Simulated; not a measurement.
Computed with an electronic-structure code on PBE0-D4/def2-TZVP structures; ΔE is electronic, products minus reactants. CCSD(T)/CBS adds triple-zeta CCSD(T) − MP2 to the extrapolated MP2 energy (def2 sets, frozen cores). This one scheme is used for every species. Functionals use def2-TZVPP. B3LYP here is the variant with VWN-RPA as its local correlation; programs differ in this. For Se outer-core shells are correlated without core-valence functions, which leaves a few kJ/mol of doubt a bond. Scalar relativity is left out up to krypton. Each species was taken in one conformer, which may not be the lowest.

`FCO[SiH2][SeH]` + H₂ → `FCO[SiH3]` + H₂Se  (hydrogenolysis of the Si–Se bond)

CCSD(T)/CBS gives +0.58 eV.

Another level gave +0.52 eV. Which?
A. MP2/def2-TZVPP
B. HF/def2-TZVPP
C. B3LYP/def2-TZVPP
D. PBE0/def2-TZVPP

D. PBE0 0.52, MP2/def2-TZVPP 0.61, B3LYP 0.41, HF/def2-TZVPP 0.27 eV.

Largest T1 diagnostic among the species: 0.012.

The D4 term adds +0.12 eV with B3LYP and +0.07 eV with PBE0; it sums over pairs of atoms, weighted by their polarisabilities, and B3LYP, whose exchange is more repulsive, gets the larger term. In def2-TZVPP, CCSD(T) changes the Hartree–Fock value by +0.23 eV (the triples alone add +0.05 eV) and MP2 changes it by +0.34 eV.

CCSD(T)/CBS has its own doubt, a few kJ/mol and more with outer-core shells, so smaller differences from it don't rank the levels.

Wall-clock times of runs on species here (2 to 10 atoms): PBE0-D4/def2-TZVPP single point (4 runs), 0.05 to 3.3 s each; CCSD(T)/def2-TZVPP single point (4 runs), 0.1 s to 2.4 min each. They ran on 2 to 4 threads of various AMD EPYC, Arm Neoverse and Intel Xeon processors (where recorded). Some hosts were shared with other jobs. The program was a development build.
